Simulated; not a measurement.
Consider the formal exchange of groups at a Ge–Si bond: `[OH][GeH2][SiH](O)F` + `C1=CN1` → `[OH][GeH2][C]1=CN1` + `O[SiH2]F`.

Program: an electronic-structure code. Geometries: PBE0-D4/def2-TZVP. ΔE: electronic, gas phase. CBS: MP2 limit from def2 TZ/QZ plus the TZ coupled-cluster correction, frozen cores. DFT in def2-TZVPP. B3LYP here is the variant with VWN-RPA as its local correlation; programs differ in this. For Ge outer-core shells are correlated without core-valence functions, which leaves a few kJ/mol of doubt a bond. Scalar relativity is left out up to krypton. One conformer a species, not always the lowest.

```
              species  B3LYP energy (Eh)
`[OH][GeH2][SiH](O)F`        -2620.12847
             `C1=CN1`         -132.68048
 `[OH][GeH2][C]1=CN1`        -2286.22445
           `O[SiH2]F`         -466.59138
```

Task: Work out ΔE.

Result: ΔE = (-2286.22445) + (-466.59138) − (-2620.12847) − (-132.68048) = -0.00688 Eh = -18.1 kJ/mol. CCSD(T)/CBS gives -22.6 kJ/mol.

Largest T1 diagnostic among the species: 0.012.

From PBE to PBE0 (25 % exact exchange), in def2-TZVPP and without D4, ΔE moves by −4.3 kJ/mol.

Wall-clock times of runs on species here (6 to 10 atoms): PBE0-D4/def2-TZVPP single point (4 runs), 0.85 to 4.2 s each; CCSD(T)/def2-TZVPP single point (4 runs), 6.5 s to 4.5 min each. They ran on 2 to 4 threads of Arm Neoverse V1 or Arm Neoverse V2 (where recorded). Some hosts were shared, and the program was a development build.
